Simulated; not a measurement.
Excited configurations of neutral einsteinium: one electron is placed in a higher orbital outside [Rn] 5f11 7s1. The ground configuration is [Rn] 5f11 7s2. Method: Dirac Kohn-Sham, BLYP, spin-unpolarised, spherical densities, finite nucleus; open shells are shared between the two j in proportion to 2j + 1; Fermi nuclear charge, rms radius 5.85 fm (estimated from 0.836 A^(1/3) + 0.57 fm); computed with a radial shooting solver on a logarithmic mesh with Libxc functionals. Excitation = E - E(ground); binding = E(ion) - E, where the ion is the core of charge +1; n* = 1/sqrt(2 binding) in atomic units, and the quantum defect is n - n*. Eigenvalue and <r> are those of j = l + 1/2.

| outer orbital | excitation (eV) | binding (eV) | n* | <r> (bohr) |
|---|---|---|---|---|
| 6d | 3.351 | 3.313 | 2.027 | 4.614 |
| 7p | 3.289 | 3.374 | 2.008 | 6.267 |
| 7d | 5.332 | 1.331 | 3.197 | 12.62 |

The Delta-SCF ionisation energy is 6.663 eV (NIST Atomic Spectra Database: 6.368 eV, measured). Self-interaction in the functional shifts the binding energies and quantum defects, so they are the method's values and not measured ones. Spin polarisation and multiplet splitting are left out, so open shells lie too high by an amount that depends on their filling. Sharing an open shell by 2j + 1 raises it above the true ground level by a part of the spin-orbit splitting, which enters the differences from NIST.

Beside tabulated values, note that spin-unpolarised runs miss the spin-polarisation part of the exchange energy of open shells.

Time and hardware: 5 timed runs behind this took 0.18 to 0.58 s of wall time each (median 0.2 s), on one thread (processor not recorded).
